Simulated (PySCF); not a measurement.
Species: C5H12Si.
Atom-mapped SMILES: `[CH3:1][C@H:2]1[CH2:3][C@H:4]([SiH3:5])[CH2:6]1`

NICS is the negative of the GIAO shielding at a point without a nucleus: at the ring centre (0) and 1 Å above and below it (1); zz is the component along the ring normal. Level: GIAO PBE0/pcSseg-1 (PySCF, non-relativistic, gas phase) on the GFN2-xTB geometry, one conformer.

Ring bond lengths (Å), with Mayer bond orders in brackets: C2–C3 1.537 (0.99), C3–C4 1.541 (1.02), C4–C6 1.541 (1.02), C6–C2 1.537 (0.99).

Problem. What do the NICS probes read (ppm)?

Solution. 
```csv
ring,type,NICS(0),"NICS(1), two faces","NICS(1)zz, two faces",rms pucker (Å),"centre to ring atoms, mean (Å)"
C2–C3–C4–C6,4-membered carbocycle; formal bonds all single,-0.4,-0.6 / 0.0,3.1 / 4.5,0.08,1.09
```

Problem. What do they say, and how far can they be read as aromaticity?

Solution. 
- C2–C3–C4–C6: mean NICS(1)zz 3.8 ppm, deshielded. C2, C3, C4, C6 have four or more neighbours, so the value isn't read as a sign of a π ring current.

Problem. What field does 9.4 T along the ring normal induce along that normal at the second NICS(1) probe listed for ring C2–C3–C4–C6, 1 Å off the ring?

Solution. NICSzz × B0 = 4.5 ppm × 9.4 T = 42 μT, along the applied field.

The PBE0/pcSseg-1 NMR shielding run behind this (18 atoms in its input) took 22 s of wall time on one thread (processor not recorded).
